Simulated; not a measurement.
Program: an electronic-structure code. Geometries: PBE0-D4/def2-TZVP. ΔE: electronic, gas phase. CCSD(T)/CBS adds triple-zeta CCSD(T) − MP2 to the extrapolated MP2 energy (def2 sets, frozen cores). DFT in def2-TZVPP. One conformer a species, not always the lowest.

Consider the isomerisation: `C=C(F)C[SiH3]` → `C=C(C)[SiH2]F`.

`C=C(F)C[SiH3]`:

```xyz
12

C     1.998    0.360   -0.529
C     1.016    0.176    0.336
F     1.244   -0.557    1.444
C    -0.384    0.651    0.266
Si   -1.632   -0.740   -0.035
H     1.832    0.950   -1.419
H     2.974   -0.075   -0.360
H    -0.485    1.380   -0.541
H    -0.650    1.152    1.203
H    -1.569   -1.754    1.046
H    -2.998   -0.153   -0.071
H    -1.345   -1.390   -1.340
```

`C=C(C)[SiH2]F`:

```xyz
12

C    -1.165    0.806   -0.726
C    -0.114    0.239   -0.137
C     1.201    0.943    0.020
Si   -0.266   -1.490    0.522
F    -1.746   -2.035    0.242
H    -2.111    0.288   -0.834
H    -1.115    1.818   -1.125
H     1.482    1.030    1.074
H     2.008    0.392   -0.474
H     1.167    1.948   -0.406
H     0.692   -2.408   -0.147
H    -0.035   -1.530    1.989
```

CCSD(T)/CBS gives -200.8 kJ/mol.

Problem. Another level gave -189.1 kJ/mol. Which?
A. ωB97M-V/def2-TZVPP
B. PBE/def2-TZVPP
C. SCS-MP2/def2-TZVPP
D. CCSD/def2-TZVPP

Solution. A. ωB97M-V -189.1, PBE -175.0, SCS-MP2/def2-TZVPP -202.9, CCSD/def2-TZVPP -197.2 kJ/mol.

Largest T1 diagnostic among the species: 0.012.

From PBE to PBE0 (25 % exact exchange), in def2-TZVPP and without D4, ΔE moves by −6.8 kJ/mol.

CCSD(T)/CBS has its own doubt, a few kJ/mol and more with outer-core shells, so smaller differences from it don't rank the levels.

Wall times of runs on species here (12 atoms): PBE0-D4/def2-TZVPP single point (2 runs), 2.2 to 3 s each; wB97M-V/def2-TZVPP single point (2 runs), 9 to 12 s each; PBE0-D4/def2-TZVP relaxation (2 runs), 22 to 40 s each; CCSD(T)/def2-TZVPP single point (2 runs), 2.1 to 3.1 min each. They ran on 4 threads of Arm Neoverse V1 or Arm Neoverse V2. The hosts were shared, so the times are rough. The program was a development build.
